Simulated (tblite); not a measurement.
Compound: C3H11F3OSi3.
Atom-mapped SMILES: `[CH3:1][O:2][Si@H:3]([CH:4]([SiH3:5])[SiH3:6])[C:7]([F:8])([F:9])[F:10]` (hydrogens: H11, H12, H13 on C1; H14 on Si3; H15 on C4; H16, H17, H18 on Si5; H19, H20, H21 on Si6)

Computed with GFN2-xTB (tblite), gas phase: L-BFGS steps from a force-field or distance-geometry start until the largest atomic force falls under 0.01 eV/Å.

Step 2: E = -966.4939 eV
```
atom  x, y, z in Å  |  force x, y, z in eV/Å
C1      2.7591   -1.4665    0.6175    0.217  -0.021  -0.059
O2      1.3706   -1.4527    0.3630    0.391  -0.143  -0.139
Si3     0.4987   -0.1151    0.5447   -0.210  -0.012   0.565
C4     -1.3038   -0.4314    0.2826   -0.341   0.156  -0.349
Si5    -1.6907   -0.6956   -1.5523   -0.025  -0.093  -0.216
Si6    -2.3182    1.0627    0.8719   -0.073   0.067   0.103
C7      1.1781    1.3372   -0.5513   -0.065  -0.295   0.215
F8      0.4663    2.4758   -0.4338    0.193  -0.006  -0.205
F9      1.2282    1.0248   -1.8640    0.109   0.250   0.040
F10     2.4435    1.6401   -0.1776    0.018   0.147  -0.184
H11     3.1279   -2.4889    0.5804   -0.166  -0.113  -0.056
H12     2.9767   -1.0523    1.6064   -0.030  -0.004  -0.129
H13     3.2778   -0.8776   -0.1415    0.053  -0.019   0.088
H14     0.6700    0.3382    1.9097    0.299   0.377   0.407
H15    -1.5736   -1.3065    0.8640   -0.073  -0.090  -0.009
H16    -1.3813    0.5362   -2.2744   -0.058  -0.013  -0.065
H17    -3.1052   -1.0089   -1.6928   -0.183  -0.039  -0.041
H18    -0.8891   -1.7973   -2.0504    0.116  -0.211  -0.158
H19    -2.0533    2.2209    0.0306   -0.060   0.040  -0.003
H20    -3.7329    0.7159    0.8167   -0.133  -0.041  -0.010
H21    -1.9576    1.3579    2.2503    0.020   0.062   0.206
```

Step 3: E = -966.5358 eV
```
atom  x, y, z in Å  |  force x, y, z in eV/Å
C1      2.7620   -1.4681    0.6157    0.311  -0.028  -0.021
O2      1.3827   -1.4500    0.3595    0.020  -0.136  -0.128
Si3     0.4941   -0.1265    0.5691   -0.160   0.163   0.142
C4     -1.3097   -0.4296    0.2756   -0.319   0.086  -0.214
Si5    -1.6931   -0.7014   -1.5686    0.006  -0.022   0.070
Si6    -2.3244    1.0722    0.8795    0.011  -0.177  -0.060
C7      1.1764    1.3294   -0.5456    0.027  -0.108   0.092
F8      0.4727    2.4766   -0.4408    0.115  -0.078  -0.100
F9      1.2321    1.0335   -1.8642    0.048   0.100   0.129
F10     2.4448    1.6455   -0.1837   -0.034   0.037  -0.098
H11     3.1231   -2.4923    0.5787   -0.105  -0.127  -0.053
H12     2.9753   -1.0523    1.6019    0.034   0.001  -0.032
H13     3.2793   -0.8778   -0.1390    0.139   0.011   0.008
H14     0.6786    0.3491    1.9187    0.290   0.355   0.498
H15    -1.5749   -1.3092    0.8639   -0.106   0.046  -0.125
H16    -1.3833    0.5348   -2.2753   -0.045   0.029  -0.117
H17    -3.1090   -1.0096   -1.6935   -0.201  -0.055  -0.064
H18    -0.8870   -1.8014   -2.0538    0.135  -0.252  -0.186
H19    -2.0552    2.2205    0.0313   -0.053   0.098  -0.021
H20    -3.7359    0.7146    0.8162   -0.141  -0.023   0.007
H21    -1.9574    1.3589    2.2537    0.029   0.080   0.273
```

Step 4: E = -966.5660 eV
```
atom  x, y, z in Å  |  force x, y, z in eV/Å
C1      2.7700   -1.4701    0.6140    0.156  -0.025  -0.022
O2      1.3911   -1.4485    0.3544   -0.166  -0.033  -0.059
Si3     0.4879   -0.1346    0.5915   -0.073   0.262  -0.074
C4     -1.3196   -0.4273    0.2673   -0.130   0.029  -0.044
Si5    -1.6952   -0.7069   -1.5814    0.015  -0.027   0.165
Si6    -2.3297    1.0772    0.8847    0.039  -0.235  -0.090
C7      1.1760    1.3220   -0.5399    0.074   0.049   0.002
F8      0.4798    2.4757   -0.4481    0.005  -0.083   0.015
F9      1.2360    1.0420   -1.8618   -0.003  -0.073   0.120
F10     2.4453    1.6503   -0.1902   -0.008  -0.052   0.014
H11     3.1175   -2.4976    0.5764   -0.030  -0.131  -0.048
H12     2.9752   -1.0523    1.5980    0.094  -0.003   0.051
H13     3.2836   -0.8776   -0.1371    0.211   0.026  -0.062
H14     0.6912    0.3647    1.9354    0.242   0.258   0.375
H15    -1.5779   -1.3099    0.8610   -0.153   0.112  -0.192
H16    -1.3858    0.5342   -2.2783   -0.042   0.025  -0.136
H17    -3.1158   -1.0111   -1.6953   -0.147  -0.057  -0.078
H18    -0.8829   -1.8094   -2.0600    0.088  -0.198  -0.165
H19    -2.0579    2.2219    0.0315   -0.056   0.095  -0.001
H20    -3.7408    0.7132    0.8159   -0.119  -0.002   0.024
H21    -1.9568    1.3612    2.2615    0.005   0.062   0.204
```

Step 5: E = -966.5840 eV
```
atom  x, y, z in Å  |  force x, y, z in eV/Å
C1      2.7769   -1.4719    0.6123   -0.016  -0.013  -0.037
O2      1.3937   -1.4474    0.3504   -0.176   0.099   0.022
Si3     0.4829   -0.1355    0.6052    0.036   0.266  -0.087
C4     -1.3275   -0.4255    0.2615    0.059   0.012   0.055
Si5    -1.6964   -0.7115   -1.5875    0.014  -0.051   0.107
Si6    -2.3327    1.0768    0.8870    0.016  -0.145  -0.037
C7      1.1770    1.3181   -0.5361    0.071   0.108  -0.027
F8      0.4842    2.4739   -0.4524   -0.071  -0.040   0.085
F9      1.2384    1.0459   -1.8585   -0.027  -0.183   0.068
F10     2.4457    1.6525   -0.1939    0.042  -0.087   0.090
H11     3.1135   -2.5036    0.5740    0.003  -0.083  -0.044
H12     2.9769   -1.0523    1.5964    0.113  -0.029   0.053
H13     3.2903   -0.8769   -0.1372    0.206  -0.005  -0.064
H14     0.7037    0.3793    1.9523    0.182   0.146   0.164
H15    -1.5829   -1.3084    0.8556   -0.181   0.095  -0.188
H16    -1.3882    0.5341   -2.2826   -0.049  -0.024  -0.117
H17    -3.1225   -1.0131   -1.6979   -0.061  -0.050  -0.078
H18    -0.8789   -1.8178   -2.0669    0.014  -0.103  -0.118
H19    -2.0607    2.2244    0.0319   -0.067   0.046   0.042
H20    -3.7461    0.7123    0.8162   -0.077   0.013   0.036
H21    -1.9564    1.3636    2.2697   -0.031   0.027   0.075
```

Problem. Estimate the geometry and energy of step 6. (The exact step hangs on the optimiser's Hessian estimate; all steps are aligned on step 5, rigid shifts and turns removed.)

Solution. E = -966.5965 eV, largest force 0.235 eV/Å
```
atom  x, y, z in Å  |  force x, y, z in eV/Å
C1      2.7808   -1.4732    0.6104   -0.111   0.003  -0.042
O2      1.3926   -1.4448    0.3483   -0.091   0.195   0.081
Si3     0.4806   -0.1305    0.6127    0.107   0.209  -0.014
C4     -1.3315   -0.4237    0.2585    0.180   0.023   0.075
Si5    -1.6969   -0.7154   -1.5894    0.011  -0.061   0.002
Si6    -2.3344    1.0740    0.8879   -0.028  -0.014   0.029
C7      1.1789    1.3174   -0.5338    0.043   0.096  -0.015
F8      0.4857    2.4721   -0.4536   -0.090   0.007   0.102
F9      1.2395    1.0447   -1.8552   -0.031  -0.217   0.030
F10     2.4471    1.6522   -0.1945    0.072  -0.080   0.115
H11     3.1109   -2.5089    0.5716   -0.006  -0.008  -0.042
H12     2.9801   -1.0530    1.5963    0.102  -0.065   0.000
H13     3.2986   -0.8768   -0.1383    0.146  -0.058  -0.023
H14     0.7153    0.3914    1.9660    0.128   0.063  -0.020
H15    -1.5897   -1.3059    0.8486   -0.177   0.043  -0.141
H16    -1.3908    0.5334   -2.2877   -0.058  -0.084  -0.085
H17    -3.1279   -1.0154   -1.7011    0.023  -0.041  -0.068
H18    -0.8762   -1.8251   -2.0736   -0.052  -0.017  -0.069
H19    -2.0639    2.2267    0.0330   -0.076  -0.009   0.081
H20    -3.7509    0.7120    0.8172   -0.031   0.021   0.042
H21    -1.9569    1.3657    2.2763   -0.060  -0.006  -0.037
```

The energy changes by -0.0126 eV. The first-order estimate −F·Δx gives -0.0172 eV and the mean of the old and new forces, exact on a quadratic surface, -0.0126 eV. The step makes an angle of 48° with the force vector and moves no atom by more than 0.022 Å.

What follows is the cost of the whole relaxation. Hardware: Arm Neoverse N1, one thread, shared host with 64 logical CPUs at a one-minute load of 57. Cost: 1.9 s wall.
